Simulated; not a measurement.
Cost and result for the atomization energy of C2H6O4Si, SMILES `C=CO[Si](O)(O)O` (13 atoms, 12 bonds).

```xyz
13

C     0.016    1.457   -1.586
C    -0.804    0.422   -1.480
O    -0.880   -0.450   -0.445
Si    0.131   -0.646    0.831
O     0.320    0.669    1.771
O    -0.553   -1.802    1.750
O     1.587   -1.017    0.216
H     0.739    1.710   -0.821
H    -0.034    2.077   -2.470
H    -1.528    0.182   -2.252
H    -0.381    0.868    2.393
H    -0.959   -2.542    1.296
H     2.344   -0.927    0.796
```

The species carries charge 0 and has multiplicity 1. Geometry: relaxed with PBE0-D4/def2-TZVP. It is one conformer, not always the lowest. Program: an electronic-structure code. All runs use 2 threads of an AMD EPYC 7R13 on a shared host and a share of an NVIDIA H100 80 GB. Times are those of one run each, without the atoms' runs, and a repeat can differ threefold. Electronic energies, without spin–orbit coupling; frozen cores. CCSD(T)/CBS adds CCSD(T) − MP2 in def2-TZVPP to the MP2 limit, and its time is that of the two runs behind it. T1 = 0.012. B3LYP takes the VWN-RPA correlation (the form of Gaussian; ORCA's B3LYP/G).

CCSD(T)/CBS is a level of theory with its own doubt, some kJ/mol a heavy atom from the limit and from the frozen cores, so smaller differences don't rank the functionals.

```
                             level  functions  wall time
                 B2PLYP/def2-TZVPP        312      2.6 s
   PBE-D4/def2-TZVPP (with forces)        312      2.9 s
                PBE0-D4/def2-TZVPP        312      2.9 s
r2SCAN-D4/def2-TZVPP (with forces)        312      3.3 s
  ωB97M-V/def2-TZVPP (with forces)        312      3.5 s
 B3LYP-D4/def2-TZVPP (with forces)        312      3.6 s
                ωB97X-V/def2-TZVPP        312        4 s
                    MP2/def2-QZVPP        592      5.5 s
                CCSD(T)/def2-TZVPP        312      8.5 s
                 CCSD(T)/CBS(def2)          –       14 s
```

Q: What atomization energy does each give, and how far from CCSD(T)/CBS? (An estimate is asked.)

A: The calculation gave: 
| level | atomization (kJ/mol) | difference from CCSD(T)/CBS | per bond |
| --- | --- | --- | --- |
| B2PLYP/def2-TZVPP | 5511.6 | -84.9 | -7.1 |
| PBE-D4/def2-TZVPP (with forces) | 5682.2 | 85.7 | 7.1 |
| PBE0-D4/def2-TZVPP | 5539.9 | -56.6 | -4.7 |
| r2SCAN-D4/def2-TZVPP (with forces) | 5586.6 | -9.9 | -0.8 |
| ωB97M-V/def2-TZVPP (with forces) | 5590.5 | -6.0 | -0.5 |
| B3LYP-D4/def2-TZVPP (with forces) | 5548.8 | -47.7 | -4.0 |
| ωB97X-V/def2-TZVPP | 5570.1 | -26.4 | -2.2 |
| MP2/def2-QZVPP | 5695.8 | 99.3 | 8.3 |
| CCSD(T)/def2-TZVPP | 5427.1 | -169.4 | -14.1 |
| CCSD(T)/CBS(def2) | 5596.5 | 0.0 | 0.0 |

From PBE to PBE0 (25 % exact exchange), in def2-TZVPP and without D4, the atomization energy moves by −137.7 kJ/mol: exact exchange takes away binding that semilocal exchange gives to molecules. The D4 term adds +49.0 kJ/mol with B3LYP and +25.9 kJ/mol with PBE0; it sums over pairs of atoms, weighted by their polarisabilities, and B3LYP, whose exchange is more repulsive, gets the larger term. In def2-TZVPP, CCSD(T) changes the Hartree–Fock value by +1482.5 kJ/mol (the triples alone add +94.4 kJ/mol) and MP2 changes it by +1649.5 kJ/mol; breaking electron pairs costs correlation energy, which Hartree–Fock lacks.
